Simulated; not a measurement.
Ideal-gas functions of `ClBBr` at 600 K and 1 bar, from a frequency run at PBE0-D4/def2-TZVP.

Molar mass 127.18 g/mol, point group Cs (symmetry number 1), electronic degeneracy 1, moments of inertia 11.6, 250.256, 261.855 u Å². Harmonic wavenumbers (cm⁻¹, unscaled): 235, 654, 758, 880, 1069, 2702.

Use S(trans) = R[1.5 ln M + 2.5 ln T − 1.1517]; rotational temperatures θ = 24.2544 K / I; S(rot) = R[ln(√π/σ · √(T³/θAθBθC)) + 1.5]; for each mode x = 1.438777 ν̃/T, S = R[x/(eˣ − 1) − ln(1 − e⁻ˣ)] and H = RT x/(eˣ − 1); 1 cm⁻¹ = 0.0119627 kJ/mol; R = 8.31446 J/(mol·K).

**Question.** By hand: the entropy, in J/(mol·K).

**Answer.** Translation 183.8. Rotation: θ = 2.0909, 0.0969, 0.0926 K, giving 113.5. Vibration, mode by mode: 13.19, 5.38, 4.40, 3.49, 2.45, 0.10, in all 29.0. Electronic 0.0. Sum 326.3 J/(mol·K).

**Question.** By hand: H − E and G − E in kJ/mol, counted from the electronic energy.

**Answer.** Zero-point energy ½ × 6298 × 0.0119627 = 37.7; thermal vibration 10.1; translation, rotation and pV give 4 RT = 20.0. H − E = 67.8 kJ/mol, and G − E = 67.8 − 600 × 326.3/1000 = -128.0 kJ/mol.

Vibration gives 9 % of the entropy.

Wall times of runs on this molecule (4 atoms): PBE0-D4/def2-TZVP relaxation, 11 s; PBE0-D4/def2-TZVP vibrational analysis, 21 s. They ran on 2 threads (processor not recorded). The program was a development build.
